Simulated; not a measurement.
Consider the redistribution: `N[Si]([SiH3])(Cl)O[SiH3]` + `CO[SiH](C)C` → `CO[Si](N)([SiH3])Cl` + `C[SiH](C)O[SiH3]`.

Gas-phase electronic energies from the program, PBE0-D4/def2-TZVP geometries. CBS: MP2 limit from def2 TZ/QZ plus the TZ coupled-cluster correction, frozen cores. DFT in def2-TZVPP. One conformer a species, not always the lowest.

```
         level  ΔE (kcal/mol)
       ωB97X-V           -1.5
        r2SCAN           -1.4
MP2/def2-QZVPP           -1.5
 MP2/CBS(def2)           -1.5
```

Problem. What does CCSD(T)/CBS give? (Estimate.)

Solution. The calculation gave: -1.4 kcal/mol. The listed levels differ from it by -0.1, 0.0, -0.1, -0.1 kcal/mol.

Largest T1 diagnostic among the species: 0.012.

CCSD(T)/CBS has its own doubt, a few kJ/mol and more with outer-core shells, so smaller differences from it don't rank the levels.

Wall-clock time of a run on species here: PBE0-D4/def2-TZVP vibrational analysis, 3.8 min. It ran on 4 threads (processor not recorded). Development build of the program.
